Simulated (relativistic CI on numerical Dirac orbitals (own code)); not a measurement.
Forbidden lines of No LIX

Computed by Dirac-Coulomb-Breit CI, orbitals from a KLI potential per configuration, a model potential for QED, unscaled Slater integrals (own radial code, finite nucleus).

Configuration list (outside the closed core [Ar] 3d10): 4s²4p⁶4d⁸, 4s²4p⁶4d⁷4f, 4s²4p⁵4d⁹, 4s²4p⁵4d⁸4f, 4s4p⁶4d⁹, 4s4p⁶4d⁸4f, 4s²4p⁶4d⁷5s, 4s²4p⁶4d⁶4f5s, 4s²4p⁶4d⁷5p, 4s²4p⁵4d⁸5s, 4s²4p⁶4d⁷5f, 4s²4p⁶4d⁶5s5p, 4p⁶4d⁹4f, 4s²4p⁶4d⁷6p, 4s4p⁶4d⁸5p, 4p⁶4d⁹5p, 4p⁶4d¹⁰, 4p⁵4d¹⁰4f, 4p⁶4d⁹5s, 4p⁵4d¹⁰5s, 4p⁵4d⁹4f5s. Double excitations out of closed p, d and f shells are left out; levels of such configurations are missing from the list, as are those of other unlisted configurations, and high levels can miss mixing partners.

| λ vac (Å) | Lower | Upper | Type | A (s⁻¹) | log gf |
| --- | --- | --- | --- | --- | --- |
| 118.26 | 4s²4p⁶4d⁸ ³P1 [6] | 4s²4p⁶4d⁸ ³P0 [9] | M1 | 1.74e+07 | -4.44 |
| 121.15 | 4s²4p⁶4d⁸ ³F4 [1] | 4s²4p⁶4d⁸ ¹G4 [7] | M1 | 2.57e+06 | -4.29 |
| 123.76 | 4s²4p⁶4d⁷4f ³H°6 [26] | 4s²4p⁶4d⁷4f ³H°6 [97] | M1 | 1.84e+06 | -4.26 |
| 126.66 | 4s²4p⁶4d⁸ ³F3 [4] | 4s²4p⁶4d⁸ ³F2 [8] | M1 | 1.11e+07 | -3.87 |
| 126.92 | 4s²4p⁶4d⁷4f ³I°7 [29] | 4s²4p⁶4d⁷4f ³I°6 [101] | M1 | 4.60e+06 | -3.84 |
| 128.68 | 4s²4p⁶4d⁸ ¹D2 [2] | 4s²4p⁶4d⁸ ³P1 [6] | M1 | 4.52e+06 | -4.47 |
| 128.88 | 4s²4p⁶4d⁷4f ³I°7 [29] | 4s²4p⁶4d⁷4f ³I°7 [98] | M1 | 3.15e+06 | -3.93 |
| 130.31 | 4s²4p⁶4d⁷4f ⁵I°8 [27] | 4s²4p⁶4d⁷4f ⁵I°8 [91] | M1 | 5.07e+06 | -3.66 |
| 130.77 | 4s²4p⁶4d⁷4f ³H°6 [15] | 4s²4p⁶4d⁷4f ³K°6 [60] | M1 | 3.03e+06 | -4.00 |
| 131.65 | 4s²4p⁶4d⁷4f ³I°7 [16] | 4s²4p⁶4d⁷4f ³K°6 [60] | M1 | 1.48e+06 | -4.30 |
| 132.55 | 4s²4p⁶4d⁷4f ⁵I°8 [27] | 4s²4p⁶4d⁷4f ⁵I°7 [88] | M1 | 7.23e+06 | -3.54 |
| 132.66 | 4s²4p⁶4d⁸ ¹D2 [2] | 4s²4p⁶4d⁸ ³P2 [5] | M1 | 5.55e+06 | -4.14 |
| 132.72 | 4s²4p⁶4d⁷4f ³I°7 [16] | 4s²4p⁶4d⁷4f ³L°7 [58] | M1 | 4.63e+06 | -3.74 |
| 133.29 | 4s²4p⁶4d⁸ ³F4 [1] | 4s²4p⁶4d⁸ ³F3 [4] | M1 | 9.04e+06 | -3.77 |
| 134.74 | 4s²4p⁶4d⁷4f ³H°6 [15] | 4s²4p⁶4d⁷4f ⁵I°6 [53] | M1 | 1.83e+06 | -4.19 |
| 135.33 | 4s²4p⁶4d⁸ ³P2 [5] | 4s²4p⁶4d⁸ ³F2 [8] | M1 | 3.31e+06 | -4.34 |
| 135.68 | 4s²4p⁶4d⁷4f ³I°7 [16] | 4s²4p⁶4d⁷4f ⁵I°6 [53] | M1 | 6.87e+06 | -3.61 |
| 136.60 | 4s²4p⁶4d⁷4f ³I°7 [29] | 4s²4p⁶4d⁷4f ⁵I°7 [88] | M1 | 1.75e+06 | -4.13 |
| 138.54 | 4s²4p⁶4d⁷4f ³H°6 [26] | 4s²4p⁶4d⁷4f ⁵G°6 [82] | M1 | 2.65e+06 | -4.00 |
| 145.33 | 4s²4p⁶4d⁷4f ³I°7 [29] | 4s²4p⁶4d⁷4f ⁵G°6 [82] | M1 | 2.69e+06 | -3.96 |

Terms are leading LS components. Brackets give the number of a level in order of energy, since labels repeat. The list gives strong lines, with weight on those to low levels, among the lowest 400 of 2840 levels, so that lines to higher ones, which can be the strongest, are missing. Levels whose partners in the same complex of configurations lie outside the list can be far off, and so can their lines. Rates are taken at the computed energies, electric ones in the length gauge.

At this charge energies of transitions that change n are usually good to better than 1 %, and those within a shell (Δn = 0) to a few per cent.

(1) From the table, what is the radiative lifetime of 4s²4p⁶4d⁸ ³F2?

Results:

(1) The listed rates from this level add up to about 1.44e+07 s⁻¹, 98 % of its decay; with all channels τ = 6.79e-08 s.

LS names give the leading component of a level, which can be under half, so a name can repeat, a term be missing and a line seem to break the LS rules.

The run behind this needed 3.4 s (wall time) on one thread of Arm Neoverse V1. The host was shared, so the time is rough.
